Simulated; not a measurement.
Md, configuration [Rn] 5f13 7s2 (the NIST ground configuration). Method: scalar-relativistic Kohn-Sham, PBE, spin-unpolarised, spherical densities, finite nucleus; Fermi nuclear charge, rms radius 5.89 fm (estimated from 0.836 A^(1/3) + 0.57 fm); hard spherical wall at 4 bohr; computed with a radial shooting solver on a logarithmic mesh with Libxc functionals.

Unscreened Slater integrals over Kohn-Sham orbitals (eV). Empty in this configuration: 6d.

integral     value
F0(7s,7s)   9.9576
F0(7s,5f)   12.077
G3(7s,5f)   1.0388
F0(7s,6p)   11.351
G1(7s,6p)   1.8909
F0(7s,6s)   11.861
G0(7s,6s)  0.73340
F0(7s,6d)   10.458
G2(7s,6d)   4.4576
F0(5f,5f)   22.995
F2(5f,5f)   11.219
F4(5f,5f)   7.2763
F6(5f,5f)   5.3279
F0(5f,6p)   17.612
F2(5f,6p)   7.4896
G2(5f,6p)   4.8369
G4(5f,6p)   3.5386
F0(5f,6s)   20.936
G3(5f,6s)   6.3717
F0(5f,6d)   13.454
F2(5f,6d)   4.3288
F4(5f,6d)   2.2657
G1(5f,6d)   2.4313
G3(5f,6d)   1.8249
G5(5f,6d)   1.3714
F0(6p,6p)   15.410
F2(6p,6p)   8.3816
F0(6p,6s)   17.104
G1(6p,6s)   10.211
F0(6p,6d)   12.638
F2(6p,6d)   6.2589
G1(6p,6d)   6.9467
G3(6p,6d)   4.3720
F0(6s,6s)   19.825
F0(6s,6d)   13.301
G2(6s,6d)   3.0792
F0(6d,6d)   11.274
F2(6d,6d)   6.4350
F4(6d,6d)   4.4170

Derived for the open shells (J is the average intra-shell exchange parameter used in DFT+U). 5f: F4/F2 = 0.649, F6/F2 = 0.475, J = (286 F2 + 195 F4 + 250 F6)/6435 = 0.9261 eV.

Time and hardware: the run behind this needed 0.19 s of wall time on one thread (processor not recorded).
